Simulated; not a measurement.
`C=[CH][ZnH]` + `CNC` → `C[N](C)[ZnH]` + `C=C` at 500 K and 1 bar (ligand exchange at a Zn–C bond).

Isolated molecules relaxed with PBE0-D4/def2-TZVP; ΔE leaves out vibrations. CCSD(T)/CBS is the MP2 limit (def2-TZVPP, def2-QZVPP) plus CCSD(T) − MP2 in def2-TZVPP, frozen cores. This one scheme is used for every species. Scalar relativity is left out up to krypton.

| species | CCSD(T)/CBS energy (Eh) | H − E (kJ/mol) | S (J/(mol·K)) |
| --- | --- | --- | --- |
| `C=[CH][ZnH]` | -1856.83987 | 155.4 | 326.9 |
| `CNC` | -135.00321 | 273.8 | 313.8 |
| `C[N](C)[ZnH]` | -1913.37223 | 271.6 | 381.1 |
| `C=C` | -78.48111 | 155.1 | 245.3 |

H − E and S are ideal-gas, rigid-rotor, harmonic terms from PBE0-D4/def2-TZVP. 1 Eh = 2625.50 kJ/mol, R = 8.31446 J/(mol·K).

Problem. By hand: ΔE, ΔH, ΔS and ΔG.

Solution. ΔE = (-1913.37223) + (-78.48111) − (-1856.83987) − (-135.00321) = -0.01026 Eh = -26.9 kJ/mol. Δ(H − E) = 271.6 + 155.1 − 155.4 − 273.8 = -2.5, so ΔH = -29.4 kJ/mol. ΔS = 381.1 + 245.3 − 326.9 − 313.8 = -14.3 J/(mol·K). ΔG = -29.4 − 500 × (-14.3)/1000 = -22.2 kJ/mol.

Problem. By hand: the equilibrium constant, and the temperature at which ΔG would vanish if ΔH and ΔS stayed fixed.

Solution. log₁₀ K = −ΔG/(RT ln 10) = 2.3. ΔG = 0 at ΔH/ΔS = 2056 K, though so small a ΔS makes that figure unsure.

The number of gas molecules stays the same, so ΔS is small and ΔH decides. A doubt of 5 kJ/mol in ΔE shifts log₁₀ K by 0.5 here. These are equilibria of isolated gas molecules and say nothing of rates. Largest T1 diagnostic: 0.015 (customary marks: 0.02 for closed shells, 0.045 for open ones).

Wall times of runs on species here (6 to 11 atoms): PBE0-D4/def2-TZVPP single point (4 runs), 0.5 to 3 s each on 2 to 4 threads; MP2/def2-QZVPP single point, 12 s on 2 threads; CCSD(T)/def2-TZVPP single point (2 runs), 2.7 to 26 s each on 2 threads; PBE0-D4/def2-TZVP vibrational analysis (4 runs), 12 s to 2 min each on 2 to 4 threads. They ran on various AMD EPYC and Arm Neoverse processors (where recorded). Some hosts were shared, so the times are rough. The program was a development build.
